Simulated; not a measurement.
`[CH3][V]([NH2])(=[O])[F]` + H₂O → `[CH3][V](=[O])([OH])[F]` + NH₃ at 298.15 K and 1 bar (formal hydrolysis of a V–N bond).

Gas-phase electronic energies from the program, PBE0-D4/def2-TZVP geometries. CCSD(T)/CBS is the MP2 limit (def2-TZVPP, def2-QZVPP) plus CCSD(T) − MP2 in def2-TZVPP, frozen cores. This one scheme is used for every species. For V outer-core shells are correlated without core-valence functions, which leaves a few kJ/mol of doubt a bond. Scalar relativity is left out up to krypton. One conformer a species, not always the lowest.

```
                   species  CCSD(T)/CBS energy (Eh)  H − E (kJ/mol)  S (J/(mol·K))
`[CH3][V]([NH2])(=[O])[F]`              -1214.29324           198.4          347.2
                       H₂O                -76.37941            66.4          188.7
 `[CH3][V](=[O])([OH])[F]`              -1234.17043           165.4          344.5
                       NH₃                -56.50880           100.5          192.4
```

H − E and S are ideal-gas, rigid-rotor, harmonic terms from PBE0-D4/def2-TZVP, for one conformer and one mirror image of each species. 1 Eh = 2625.50 kJ/mol, R = 8.31446 J/(mol·K).

Question: By hand: ΔE, ΔH, ΔS and ΔG.

Answer: ΔE = (-1234.17043) + (-56.50880) − (-1214.29324) − (-76.37941) = -0.00658 Eh = -17.3 kJ/mol. Δ(H − E) = 165.4 + 100.5 − 198.4 − 66.4 = 1.1, so ΔH = -16.2 kJ/mol. ΔS = 344.5 + 192.4 − 347.2 − 188.7 = 1.0 J/(mol·K). ΔG = -16.2 − 298.15 × (1.0)/1000 = -16.5 kJ/mol.

Question: By hand: the equilibrium constant, and the temperature at which ΔG would vanish if ΔH and ΔS stayed fixed.

Answer: log₁₀ K = −ΔG/(RT ln 10) = 2.9. ΔH and −TΔS have one sign here, so there is no such temperature.

The number of gas molecules stays the same, so ΔS is small and ΔH decides. A doubt of 5 kJ/mol in ΔE shifts log₁₀ K by 0.9 here. Other conformers and mirror images would add mixing entropy, several J/(mol·K) or more a flexible species. These are equilibria of isolated gas molecules and say nothing of rates. Largest T1 diagnostic: 0.032 (customary marks: 0.02 for closed shells, 0.045 for open ones).

ΔS is within the doubt of such terms, so its sign, and with it that verdict, could turn.

Wall times of runs on species here (3 to 10 atoms): PBE0-D4/def2-TZVPP single point (4 runs), 0.2 to 4.8 s each on 2 to 4 threads; CCSD(T)/def2-QZVPP single point (2 runs), 1.4 to 10 s each on 2 threads; PBE0-D4/def2-TZVP relaxation (4 runs), 0.8 to 47 s each on 2 to 4 threads; MP2/def2-QZVPP single point (2 runs), 34 to 35 s each on 4 threads; PBE0-D4/def2-TZVP vibrational analysis (4 runs), 0.8 s to 3.3 min each on 2 to 4 threads; CCSD(T)/def2-TZVPP single point (4 runs), 0.3 s to 6.3 min each on 2 to 4 threads. They ran on AMD EPYC 7R13 or Arm Neoverse V1 (where recorded). Some hosts were shared, and the program was a development build.
